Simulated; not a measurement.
Mt, configuration [Rn] 5f14 6d6 7s2 7d1 (a chosen configuration; the ground configuration is not known). All-electron calculation, Dirac Kohn-Sham, PW91, spin-unpolarised, spherical densities, finite nucleus; open shells fill j = l - 1/2 first; Fermi nuclear charge, rms radius 6.02 fm (estimated from 0.836 A^(1/3) + 0.57 fm). Program: a radial shooting solver on a logarithmic mesh with Libxc functionals.

Unscreened Slater integrals over Kohn-Sham orbitals (hartree). Large and small components are both included. Empty in this configuration: 7d5/2.

| integral | value |
|---|---|
| F0(7d3/2,7d3/2) | 0.087824 |
| F2(7d3/2,7d3/2) | 0.046816 |
| F0(7d3/2,6d5/2) | 0.11354 |
| F2(7d3/2,6d5/2) | 0.010938 |
| G2(7d3/2,6d5/2) | 0.0018194 |
| G4(7d3/2,6d5/2) | 0.0014631 |
| F0(7d3/2,7s1/2) | 0.11282 |
| G2(7d3/2,7s1/2) | 0.0024556 |
| F0(7d3/2,6d3/2) | 0.11372 |
| F2(7d3/2,6d3/2) | 0.0098229 |
| G0(7d3/2,6d3/2) | 0.0014310 |
| G2(7d3/2,6d3/2) | 0.0017232 |
| F0(7d3/2,7d5/2) | 0.086512 |
| F2(7d3/2,7d5/2) | 0.046365 |
| G2(7d3/2,7d5/2) | 0.046316 |
| G4(7d3/2,7d5/2) | 0.030535 |
| F0(6d5/2,6d5/2) | 0.46407 |
| F2(6d5/2,6d5/2) | 0.24380 |
| F4(6d5/2,6d5/2) | 0.16178 |
| F0(6d5/2,7s1/2) | 0.39290 |
| G2(6d5/2,7s1/2) | 0.15092 |
| F0(6d5/2,6d3/2) | 0.48054 |
| F2(6d5/2,6d3/2) | 0.25201 |
| G2(6d5/2,6d3/2) | 0.25075 |
| G4(6d5/2,6d3/2) | 0.16675 |
| F0(6d5/2,7d5/2) | 0.10968 |
| F2(6d5/2,7d5/2) | 0.0099482 |
| F4(6d5/2,7d5/2) | 0.0029334 |
| G0(6d5/2,7d5/2) | 0.0015511 |
| G2(6d5/2,7d5/2) | 0.0018436 |
| G4(6d5/2,7d5/2) | 0.0014552 |
| F0(7s1/2,7s1/2) | 0.35454 |
| F0(7s1/2,6d3/2) | 0.40139 |
| G2(7s1/2,6d3/2) | 0.13585 |
| F0(7s1/2,7d5/2) | 0.10896 |
| G2(7s1/2,7d5/2) | 0.0017488 |
| F0(6d3/2,6d3/2) | 0.49914 |
| F2(6d3/2,6d3/2) | 0.26331 |
| F0(6d3/2,7d5/2) | 0.10986 |
| F2(6d3/2,7d5/2) | 0.0089786 |
| G2(6d3/2,7d5/2) | 0.0018505 |
| G4(6d3/2,7d5/2) | 0.0014299 |
| F0(7d5/2,7d5/2) | 0.085290 |
| F2(7d5/2,7d5/2) | 0.046041 |
| F4(7d5/2,7d5/2) | 0.030433 |

Timing: the run behind this took 0.34 s on one thread (processor not recorded).
